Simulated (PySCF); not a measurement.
**Telling isomers of C7H4FN apart by NMR**

Computational details: GFN2-xTB geometry, shielding tensors at PBE0/pcSseg-1 (GIAO), in PySCF 2.14 (in vacuum, a single conformation, averaged over atoms made equivalent by symmetry, fast rotation or ring inversion, non-relativistic).

Scale: TMS for $^{1}$H (31.72 ppm), $^{13}$C (186.93 ppm) (reference shieldings calculated alike). Splittings of carbon signals by F and P are missing where no couplings were computed. Where no couplings were computed, multiplicities follow the n + 1 count of equivalent neighbours, and m marks all less simple cases (inequivalent or close neighbours, rings, F or P nearby). Shifts are as computed. Against solution values, carbons near 30 ppm lie about +3 ppm off and those near 130 ppm about +5 ppm. Of 1211 compounds with measured shifts, 218 miss one by over three times the rms of a fit or turn the order of signals round; such compounds aren't used in these exercises.

(1) Tabulate the signals of `N#C/C=C1/C=CC=C1F`, `N#Cc1ccccc1F` and their relative energies.

(2) What is the quickest way to tell N#C/C=C1/C=CC=C1F from N#Cc1ccccc1F?

## Answers

(1) 
| SMILES | carbon types | δC | δH | E rel. (kcal/mol) |
| --- | --- | --- | --- | --- |
| N#C/C=C1/C=CC=C1F | 3×C 4×CH | 167.8, 160.3, 142.7, 120.6, 120.1, 118.2, 110.9 | 6.48 (m, 1H), 5.91 (m, 1H), 5.78 (m, 1H), 5.58 (m, 1H) | 39.4 |
| N#Cc1ccccc1F | 3×C 4×CH | 175.0, 142.0, 139.8, 129.6, 122.8, 119.5, 106.7 | 7.95 (m, 1H), 7.84 (m, 1H), 7.50 (m, 1H), 7.49 (m, 1H) | 0.0 |

Energies are electronic energies at PBE0/pcSseg-1 on these geometries, without zero-point or thermal terms, each for the one conformer computed, which needn't be the lowest.

(2) Both give the same number of carbon signals, with the same numbers of each carbon type, so the positions decide. The first has a fully substituted alkene carbon (C) at 160.3 ppm, the second a substituted aromatic carbon (C) at 106.7 ppm. Their most deshielded carbons lie at 167.8 and 175.0 ppm. In the proton spectra the most deshielded non-exchanging signals are 6.48 (m, 1H) and 7.95 (m, 1H).

Of two timed runs behind this (PBE0/pcSseg-1 NMR shielding; inputs of 13 atoms), the shorter took 43 s of wall time and the longer 69 s, on one thread of Intel Xeon at 2.5 GHz (where recorded). Some hosts were shared, so the times are rough.
